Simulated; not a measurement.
Cn, 112 electrons, occupied as [Rn] 5f14 6d10 7s2 (a chosen configuration; the ground configuration is not known).

Method: scalar-relativistic Kohn-Sham, PBE, spin-polarised, spherical densities, finite nucleus; Fermi nuclear charge, rms radius 6.07 fm (estimated from 0.836 A^(1/3) + 0.57 fm); computed with a radial shooting solver on a logarithmic mesh with Libxc functionals.

Energy parts (eV):
| part | energy |
|---|---|
| total | -1276460.92 |
| kinetic | 1689040.38 |
| electron-nucleus | -3401902.01 |
| Hartree | 454977.75 |
| exchange-correlation | -18577.04 |

Orbitals (lengths in bohr, moments of r in powers of bohr):
orbital,occ.,eigenvalue (eV),<r^4>
1s,2,-192146.8,6.223e-08
2s,2,-39109.15,7.572e-06
2p,6,-29387.67,9.213e-06
3s,2,-10474.38,0.0002699
3p,6,-7880.917,0.0004015
3d,10,-6304.534,0.0003246
4s,2,-2984.879,0.005038
4p,6,-2145.792,0.008207
4d,10,-1546.063,0.009999
4f,14,-989.2375,0.009096
5s,2,-768.8432,0.07297
5p,6,-489.9152,0.1338
5d,10,-271.8617,0.2302
5f,14,-72.5490,0.5743
6s,2,-135.6070,1.286
6p,6,-61.1405,3.393
6d,10,-8.0898,24.38
7s,2,-9.2657,76.35

The highest occupied level is 6d at -8.090 eV. Summed over all electrons, <r^2> = 78.12 bohr^2, which gives a Langevin (diamagnetic) susceptibility term of -61.9 x 10^-6 cm^3/mol. The density falls to 0.001 e/bohr^3 at r = 4.30 bohr. The electron density at the nucleus is 4.054e+07 e/bohr^3 (large components only).

Timing: the run behind this took 0.44 s of wall time on one thread (processor not recorded).
